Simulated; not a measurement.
AlF3 adduct: B3LYP-D4/6-31G single points on relaxed structures, gas phase. Binding counts from free atoms in the multiplicity of their measured ground term, without zero-point energy. The structures are stationary points that may keep the symmetry of their start.

```json
{"species": "Al(CO)F3 (AlCOF3)", "atoms": "6", "state": "singlet", "geometry": "r2SCAN-D4/def2-SVP", "HOMO (eV)": "-10.38", "LUMO (eV)": "-3.61", "gap (eV)": "6.77", "binding per atom (eV)": "4.35", "point group (within 0.1 Å)": "C3v"}
{"species": "Al(H2S)F3 (AlH2SF3)", "atoms": "7", "state": "singlet", "geometry": "PBE-D4/def2-SVP", "HOMO (eV)": "-9.81", "LUMO (eV)": "-1.17", "gap (eV)": "8.65", "binding per atom (eV)": "3.33", "point group (within 0.1 Å)": "Cs"}
{"species": "Al(NH3)F3 (AlNF3H3)", "atoms": "8", "state": "singlet", "geometry": "r2SCAN-D4/def2-SVP", "HOMO (eV)": "-9.53", "LUMO (eV)": "-0.52", "gap (eV)": "9.02", "binding per atom (eV)": "3.76", "point group (within 0.1 Å)": "–"}
{"species": "Al(PH3)F3 (AlPH3F3)", "atoms": "8", "state": "singlet", "geometry": "r2SCAN-D4/def2-SVP", "HOMO (eV)": "-9.61", "LUMO (eV)": "-0.53", "gap (eV)": "9.08", "binding per atom (eV)": "3.28", "point group (within 0.1 Å)": "–"}
```

Q: Estimate the rows for Al(PMe2H)F3 (C2H7AlF3P) (singlet, PBE0-D4/def2-SVP geometry).

A: 
```csv
species,atoms,state,geometry,HOMO (eV),LUMO (eV),gap (eV),binding per atom (eV),point group (within 0.1 Å)
Al(PMe2H)F3 (C2H7AlF3P),14,singlet,PBE0-D4/def2-SVP,-8.70,0.17,8.87,3.73,–
```

The gap (eV) runs from 6.77 (Al(CO)F3) to 9.08 (Al(PH3)F3).

Cost: 15 of the runs behind this (inputs of 6 to 14 atoms) took 0.55 to 47 s of wall time each (median 2.9 s), on 4 threads of various Arm Neoverse and Intel Xeon processors. For example: B3LYP-D4/6-31G single point (5 runs, 6 to 14 atoms), 0.55 to 2.9 s each; PBE-D4/def2-SVP relaxation (7 atoms), 6 s; r2SCAN-D4/def2-SVP relaxation (3 runs, 6 to 8 atoms), 9 to 47 s each; PBE0-D4/def2-SVP relaxation (14 atoms), 29 s. This isn't a like-for-like benchmark. The hosts were shared, and the program was a development build.
